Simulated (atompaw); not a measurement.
# Plane-wave convergence, PAW (atompaw) potential for Pu (Z = 94)

* Element: plutonium (Pu)
* Generator: atompaw 4.2.0.5
* Type: PAW
* Functional: PBEsol
* Relativity: scalar-relativistic
* Frozen core: [Xe] 4f14
* Valence charge: 26
* Reference configuration: 5d10 5f5.5 6s2 6p6 6d0.5 7s2 7p0
* Partial waves: 6s (bound): rc 1.70 bohr; 7s (bound): rc 2.45 bohr; 6p (bound): rc 2.35 bohr; 7p (bound, empty): rc 2.45 bohr; 5d (bound): rc 1.35 bohr; 6d (bound): rc 2.45 bohr; 5f (bound): rc 2.45 bohr; 5f channel at 0.3 Ry: rc 2.45 bohr
* Local potential: troulliermartins scheme with l = 4 at 0 Ry, radius 1.90 bohr
* Core correction: smooth core density matched at 1.55 bohr
* Augmentation charge: besselshape compensation charge, radius 2.20 bohr; PAW radius 2.45 bohr; waves and projectors: custom polynom2 7 10 vanderbiltortho

The pseudo-atom Hamiltonian at the reference potential is diagonalised in spherical Bessel functions j_l(qr) that vanish at 20 bohr, with q² up to the cutoff. All-electron valence levels (Ry): 6s -3.7161, 7s -0.3062, 6p -1.7320, 7p -0.0760, 5d -7.9363, 6d -0.1309, 5f -0.2604.

Problem. How do the lowest levels (Ry) of each channel move with the cutoff, and are there ghosts?

Solution.

```tsv
cutoff (Ry)	s #1	s #2	s #3	p #1	p #2	d #1	d #2	f #1	f #2	Σ f·Δε (mRy)
8	-3.7113	-0.3016	0.0023	-1.7181	-0.0710	-3.3581	-0.1042	-0.1782	0.0961	46325.2
25	-3.7159	-1.1974	-0.3060	-1.7316	-0.0757	-7.7639	-0.1300	-0.2570	0.0960	1721.7
50	-3.7160	-2.8549	-0.3062	-1.7320	-0.0759	-7.8819	-0.1309	-0.2597	0.0960	523.1
100	-3.7161	-2.8817	-0.3062	-1.7320	-0.0759	-7.9002	-0.1309	-0.2604	0.0960	336.1
180	-3.7161	-2.8821	-0.3062	-1.7320	-0.0759	-7.9117	-0.1309	-0.2604	0.0960	220.9
400	-3.7161	-2.8821	-0.3062	-1.7320	-0.0759	-7.9338	-0.1309	-0.2605	0.0960	0.0
```

Result: ghost state, extra bound levels that the all-electron valence spectrum of the same l lacks: s at -39.2 eV (a true bound ghost makes a file unfit for plane-wave use); 10 mRy is reached at over 300 Ry and 1 mRy at over 300 Ry.

The atompaw run behind this took 21 s on one thread (processor not recorded).
